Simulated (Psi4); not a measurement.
CHO$_{2}$, charge -1, singlet, at a GFN2-xTB geometry (a gas-phase anion, which may not be bound at this level).

Input for Psi4:
```
memory 2 GB

molecule {
-1 1
  O    -1.03999170   -0.46775065   -0.00405004
  C    -0.07158051    0.29026371    0.00151333
  O     1.13823216    0.06937908    0.00197307
  H    -0.35644062    1.44539027    0.00753576
}

set basis sto-3g

energy('tpss')
print_variables()
```

Task: What does this run give for the total energy, nuclear repulsion energy, number of basis functions?

Result: 
```json
{
 "total_energy": "-186.4664 Eh",
 "nuclear_repulsion_energy": "63.2401 Eh",
 "number_of_basis_functions": "16"
}
```

A gas-phase anion may not be bound at this level; its values then depend on the basis.
